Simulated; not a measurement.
Valence configurations of the lawrencium ion Lr3+ (all share [Rn]). All-electron calculation, scalar-relativistic Kohn-Sham, r2SCAN, spin-unpolarised, spherical densities, finite nucleus; meta-GGA in the generalised Kohn-Sham scheme; Fermi nuclear charge, rms radius 5.95 fm (estimated from 0.836 A^(1/3) + 0.57 fm). Program: a radial shooting solver on a logarithmic mesh with Libxc functionals. Energies are relative to 5f14; eigenvalues in eV.

valence,E (eV),e(5f),e(6d),e(7p),e(7s)
5f14,0.000,-37.752,-,-,-
5f13 7p1,24.069,-47.119,-,-19.833,-
5f13 6d1,16.473,-43.208,-25.052,-,-
5f12 6d2,36.523,-48.713,-26.880,-,-
5f12 7s2,36.610,-53.213,-,-,-29.687
5f13 7s1,15.769,-45.370,-,-,-27.250
5f13.5 7s0.5,7.292,-41.534,-,-,-25.869
5f12 7p2,55.006,-56.618,-,-22.081,-

NIST lists [Rn] 5f14 as the ground configuration; this level of theory agrees among the configurations tried. The energies are those of spherical spin-averaged densities, not of single terms.

Timing: 8 timed runs behind this took 0.15 to 0.17 s of wall time each (median 0.16 s), on one thread (processor not recorded).
